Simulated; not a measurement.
Results of a calculation; reference values are marked as such.
Rn2+, 84 electrons, occupied as [Hg] 6p4 (the NIST ground configuration). Level of theory: scalar-relativistic Kohn-Sham, B86b exchange with PBE correlation, spin-polarised, spherical densities, finite nucleus; open shells are filled with parallel spins first (spin-orbit coupling, left out, can overturn this in heavy ions); Fermi nuclear charge, rms radius 5.6915 fm (a radial shooting solver on a logarithmic mesh with Libxc functionals).

Unscreened Slater integrals over Kohn-Sham orbitals (cm^-1). They are taken over the spin-up orbitals.

integral,value
"F0(6p,6p)",88276
"F2(6p,6p)",48487
"F0(6p,6s)",96546
"G1(6p,6s)",60526
"F0(6p,5d)",107840
"F2(6p,5d)",35192
"G1(6p,5d)",11960
"G3(6p,5d)",10782
"F0(6s,6s)",109000
"F0(6s,5d)",128590
"G2(6s,5d)",24483
"F0(5d,5d)",183930
"F2(5d,5d)",97112
"F4(5d,5d)",65523

Derived for the open shells (J is the average intra-shell exchange parameter used in DFT+U). 6p: J = F2/5 = 9697 cm^-1.

The run behind this took 0.3 s on one thread of Arm Neoverse V2. The host was shared with other jobs.
